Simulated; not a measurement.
C$_{2}$H$_{10}$Si$_{2}$ (`[SiH3]CC[SiH3]`). Total charge 0; spin multiplicity 1.

```xyz
14

Si    0.144   -1.814   -0.614
C     1.090   -0.228   -0.256
C     0.268    1.065   -0.313
Si   -1.065    1.246    1.001
H    -0.816   -2.138    0.475
H     1.098   -2.947   -0.749
H    -0.621   -1.677   -1.885
H     1.565   -0.337    0.725
H     1.912   -0.182   -0.980
H    -0.213    1.171   -1.293
H     0.929    1.934   -0.213
H    -1.626    2.623    0.961
H    -0.487    1.003    2.352
H    -2.177    0.281    0.790
```

(1) List the harmonic frequencies (cm⁻¹, unscaled) at PBE0-D4/def2-TZVP. (Estimate.)

(2) Is this a minimum?

(3) Give the ideal-gas thermochemistry at 298.15 K and 1 bar (rigid rotor, harmonic oscillator; point group C2, symmetry number 2).

Answers

(1) The calculation gave: 62, 104, 175, 203, 256, 469, 528, 564, 636, 689, 707, 818, 873, 913, 937, 942, 948, 949, 955, 1032, 1091, 1149, 1285, 1286, 1445, 1449, 2213, 2213, 2219, 2220, 2221, 2229, 3031, 3036, 3072, 3083.

(2) Yes, all 36 modes are real.

(3) Zero-point energy 275.2 kJ/mol; H(298) − E = 297.4 kJ/mol; entropy 347.4 J/(mol·K), of which translation 165.0, rotation 106.4, vibration 76.0; G(298) − E = 193.8 kJ/mol. Modes under 100 cm⁻¹ are hindered rotations or soft bends, so the harmonic entropy is rough.

Wall-clock times of runs on this molecule (14 atoms): PBE0-D4/def2-TZVP relaxation, 15 s; PBE0-D4/def2-TZVP vibrational analysis, 93 s. They ran on one NVIDIA H100 GPU, with 2 threads of AMD EPYC 7R13. The hosts and some GPUs were shared, so the times are rough. The program was a development build.
